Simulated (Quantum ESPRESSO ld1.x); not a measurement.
Task: Coulomb parameter of the 5f shell of the einsteinium ion Es3+ in the model configuration [Rn] 5f9 7s1, as a second difference U = [E(n + 0.5) + E(n - 0.5) - 2 E(n)] / (0.5)^2 with all orbitals relaxed. "Bare": the charge of the atom changes with n. "Screened": the 7s shell takes up the change at fixed total charge, which measures U(5f,5f) + U(7s,7s) - 2 U(5f,7s). Method: scalar-relativistic Kohn-Sham, PBE, spin-unpolarised, spherical densities, point nucleus; computed with ld1.x of Quantum ESPRESSO 7.5. Estimate both.

Result: U(bare) = 16.263 eV, U(screened by 7s) = 4.950 eV, against the Slater integral F0(5f,5f) = 23.419 eV with frozen orbitals.

Run times: 5 timed runs behind this took 1.2 to 1.9 s of wall time each (median 1.4 s), on one thread (processor not recorded).
